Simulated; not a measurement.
Reaction (ligand exchange at the Si–C bond): `C=NBC[SiH3]` + `NBO` → `OBN[SiH3]` + `C=NBC`

Computed with an electronic-structure code on PBE0-D4/def2-TZVP structures; ΔE is electronic, products minus reactants. CCSD(T)/CBS is the MP2 limit (def2-TZVPP, def2-QZVPP) plus CCSD(T) − MP2 in def2-TZVPP, frozen cores. This one scheme is used for every species. DFT in def2-TZVPP. HSE06 is defined as in plane-wave codes. One conformer a species, not always the lowest.

```tsv
level	ΔE (kJ/mol)	difference from CCSD(T)/CBS
LDA (SPW92)	-30.8	9.2
BLYP-D4	-39.2	0.8
B97M-V	-40.1	-0.1
PBE0-D4	-33.2	6.8
HSE06	-34.0	6.0
MP2/def2-SVP	-38.5	1.5
CCSD/def2-SVP	-39.9	0.1
CCSD/def2-TZVPP	-41.4	-1.4
MP2/CBS(def2)	-40.0	0.0
CCSD/CBS(def2)	-41.6	-1.6
CCSD(T)/CBS	-40.0	0
```

Largest T1 diagnostic among the species: 0.014.

In def2-TZVPP, CCSD(T) changes the Hartree–Fock value by +11.7 kJ/mol (the triples alone add +1.7 kJ/mol) and MP2 changes it by +11.6 kJ/mol. From BLYP to BHLYP (50 % exact exchange), in def2-TZVPP and without D4, ΔE moves by −5.2 kJ/mol.

CCSD(T)/CBS has its own doubt, a few kJ/mol and more with outer-core shells, so smaller differences from it don't rank the levels.

Wall times of runs on species here (7 to 13 atoms): BLYP-D4/def2-TZVPP single point (4 runs), 1.2 to 2.2 s each; PBE0-D4/def2-TZVP vibrational analysis (4 runs), 61 s to 2.7 min each. They ran on 2 to 4 threads of Intel Xeon 6975P-C (where recorded). Some hosts were shared, so the times are rough. The program was a development build.
